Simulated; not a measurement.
Ti(1,3-C5H3Me2)Cl3 (C7H9Cl3Ti). The state is a triplet with charge 0. Geometry r2SCAN-D4/def2-SVP, that of the neutral singlet; atoms count from 1.

Cartesian coordinates in Å:
```
Ti 0.215 1.465 -0.066
C -1.888 -0.266 1.893
C -1.030 -0.387 0.676
C 0.341 -0.772 0.644
C 0.813 -0.722 -0.699
C 2.202 -1.013 -1.162
C -0.290 -0.316 -1.509
C -1.413 -0.112 -0.670
H -2.695 0.463 1.735
H -2.347 -1.239 2.138
H -1.298 0.054 2.764
H 0.950 -1.008 1.517
H 2.320 -2.090 -1.372
H 2.436 -0.458 -2.082
H 2.942 -0.739 -0.395
H -0.248 -0.130 -2.582
H -2.390 0.258 -0.984
Cl -1.493 2.848 0.276
Cl 1.313 2.337 -1.792
Cl 1.558 1.825 1.670
```

At PBE0-D4/def2-TZVP a singlet of charge 0 lies 2.70 eV below the triplet at the same geometry.

Q: Estimate the Mulliken populations from the PBE0/def2-TZVP orbitals of the program.

A: 
```csv
atom,charge (e),spin (α − β),d electrons
Ti1,0.60,0.96,2.59
C2,-0.40,-0.02,–
C3,0.16,0.35,–
C4,-0.25,-0.14,–
C5,0.16,0.35,–
C6,-0.40,-0.02,–
C7,-0.14,0.07,–
C8,-0.14,0.06,–
H9,0.16,0.01,–
H10,0.16,0.03,–
H11,0.17,0.01,–
H12,0.17,0.00,–
H13,0.16,0.03,–
H14,0.16,0.01,–
H15,0.17,0.01,–
H16,0.18,0.00,–
H17,0.18,0.00,–
Cl18,-0.34,0.15,–
Cl19,-0.34,0.15,–
Cl20,-0.39,-0.02,–
```
Mulliken values depend strongly on the basis.

Q: Where does the spin sit?

A: Summed by element: Ti 0.96, C 0.66, H 0.09, Cl 0.29, of 2 unpaired in all. Largest on single atoms: Ti1 0.96, C5 0.35, C3 0.35.

Q: And the Mayer bond orders between heavy atoms (over 0.3)?

A: Ti1–C4 0.31 (2.35 Å); Ti1–Cl18 0.99 (2.22 Å); Ti1–Cl19 0.99 (2.22 Å); Ti1–Cl20 1.02 (2.22 Å); C2–C3 0.98 (1.49 Å); C3–C4 1.25 (1.42 Å); C3–C8 1.10 (1.43 Å); C4–C5 1.25 (1.42 Å); C5–C6 0.98 (1.49 Å); C5–C7 1.09 (1.43 Å); C7–C8 1.47 (1.42 Å).
